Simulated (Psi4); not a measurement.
Intended: Cl4Zr (SMILES [Cl][Zr]([Cl])([Cl])[Cl]), singlet, at a GFN2-xTB geometry (such geometries of metal compounds can be far from the true shape) (all electrons, no relativity), WB97X/3-21G run with Psi4 1.11.

The Psi4 input:
```
memory 2 GB

molecule mol {
0 1
Zr
Cl 1 2.251427
Cl 1 2.251427 2 109.471221
Cl 1 2.251427 2 109.471221 3 120.000000
Cl 1 2.251427 2 109.471221 4 120.000000
}

set basis 3-21g
set reference rks
set scf_type pk

energy('wb79x')
print_variables()
```

It wrote (shortened):

```
Traceback (most recent call last):
  File "psi4", line 375, in <module>
  File "<string>", line 27, in <module>
  File "site-packages/psi4/driver/driver.py", line 461, in energy
  File "site-packages/psi4/driver/task_planner.py", line 255, in task_planner
  File "site-packages/psi4/driver/driver_util.py", line 222, in negotiate_derivative_type
  File "site-packages/psi4/driver/driver_util.py", line 358, in highest_analytic_derivative_available

psi4.driver.p4util.exceptions.MissingMethodError: Method=wb79x is not available for any derivative level. Did you mean? wb97 wb97x

Printing out the relevant lines from the Psithon --> Python processed input file:
    ""","mol")
    core.IO.set_default_namespace("mol")
    core.set_global_option("BASIS", "3-21g")
    core.set_global_option("REFERENCE", "rks")
    core.set_global_option("SCF_TYPE", "pk")
--> energy('wb79x')
    print_variables()

!----------------------------------------------------------------------------------!
!                                                                                  !
!  Method=wb79x is not available for any derivative level. Did you mean? wb97      !
!     wb97x                                                                        !
!                                                                                  !
!----------------------------------------------------------------------------------!
```

Task: Why isn't this the intended calculation, and what should change?

Result: The functional is misspelt as wb79x. The program stops before any SCF cycle: `psi4.driver.p4util.exceptions.MissingMethodError: Method=wb79x is not available for any derivative level. Did you mean? wb97 wb97x`. Mend: type wb97x.
```diff
-energy('wb79x')
+energy('wb97x')
 print_variables()
```
The mended run converges to -5356.54170 Eh.
